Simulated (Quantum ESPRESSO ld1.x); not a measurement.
The mean radii <r> (bohr) of the occupied orbitals of an atom or ion are listed with their occupations. All-electron calculation, scalar-relativistic Kohn-Sham, LDA (Slater exchange, Perdew-Zunger correlation), spin-polarised, spherical densities, point nucleus. Program: ld1.x of Quantum ESPRESSO 7.5.

| orbital | occ. | <r> |
|---|---|---|
| 1s down | 1 | 0.01278 |
| 1s up | 1 | 0.01278 |
| 2s up | 1 | 0.05366 |
| 2s down | 1 | 0.05366 |
| 2p up | 3 | 0.05066 |
| 2p down | 3 | 0.05066 |
| 3s up | 1 | 0.1386 |
| 3s down | 1 | 0.1386 |
| 3p up | 3 | 0.1439 |
| 3p down | 3 | 0.1439 |
| 3d up | 5 | 0.1312 |
| 3d down | 5 | 0.1312 |
| 4s up | 1 | 0.2988 |
| 4s down | 1 | 0.2988 |
| 4p up | 3 | 0.3240 |
| 4p down | 3 | 0.3240 |
| 4d up | 5 | 0.3353 |
| 4d down | 5 | 0.3352 |
| 4f up | 7 | 0.3276 |
| 4f down | 7 | 0.3275 |
| 5s up | 1 | 0.6130 |
| 5s down | 1 | 0.6117 |
| 5p up | 3 | 0.6931 |
| 5p down | 3 | 0.6912 |
| 5d up | 5 | 0.8057 |
| 5d down | 5 | 0.8037 |
| 6s up | 1 | 1.334 |
| 6s down | 1 | 1.347 |
| 6p up | 3 | 1.640 |
| 6p down | 3 | 1.670 |
| 5f up | 7 | 1.189 |

Name the element and its charge. Open shells, if any, are filled with parallel spins first.

Answer. Z = 96, curium, charge +3: Cm3+ in [Rn] 5f7. The 1s radius gives Z: for a bare nucleus <r> = (2 gamma + 1)/(2Z) with gamma = sqrt(1 - (Z/c)^2), 0.01264 bohr for Z = 96, and screening makes it slightly larger (0.01278 here). The occupations add up to 93, and the charge is Z minus that.

Timing: the calculation behind this took 3 s of wall time on one thread (processor not recorded).
